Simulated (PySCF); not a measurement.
Radial density of Pu⁵⁵⁺ (plutonium, charge +55)

UHF, [Kr] 4d3, high-spin 4F determinant. Calculation: PySCF 2.14, in an even-tempered Gaussian basis (17 s from 7.7 bohr⁻², ratio 2.5; 11 p from 10 bohr⁻², ratio 2.5; 8 d from 10 bohr⁻², ratio 2.5; 4 f from 43 bohr⁻², ratio 2.7; 3 g from 64 bohr⁻², ratio 2.7); the non-relativistic Hamiltonian (point nucleus).

| r (bohr) | 4πr²ρ (e/bohr) | 4πr²(ρα − ρβ) |
| --- | --- | --- |
| 0.000303 | 0.6531 | 0.0000 |
| 0.000509 | 1.777 | 0.0000 |
| 0.000856 | 4.711 | 0.0000 |
| 0.00144 | 11.94 | 0.0000 |
| 0.00242 | 28.10 | -0.0001 |
| 0.00407 | 58.37 | -0.0001 |
| 0.00685 | 98.74 | 0.0000 |
| 0.0115 | 122.3 | 0.0034 |
| 0.0194 | 114.2 | 0.0512 |
| 0.0326 | 142.7 | 0.5129 |
| 0.0549 | 169.5 | 2.9123 |
| 0.0923 | 144.0 | 5.4693 |
| 0.155 | 130.0 | -0.0509 |
| 0.261 | 55.76 | 12.3282 |
| 0.439 | 19.10 | 4.1040 |
| 0.739 | 0.1466 | 0.0391 |

A non-relativistic calculation at this Z misses sizeable relativistic shifts. Spin-orbit coupling is strong in this species (close to jj coupling), so the high-spin LS determinant is a model state, not a physical level.

Problem. Where is the radial spin density 4πr²(ρα − ρβ) most negative, and why is it negative at all?

Solution. Around r = 0.155 bohr, down to -0.0509 e/bohr: exchange with the open shell polarises the paired shells in an unrestricted calculation.
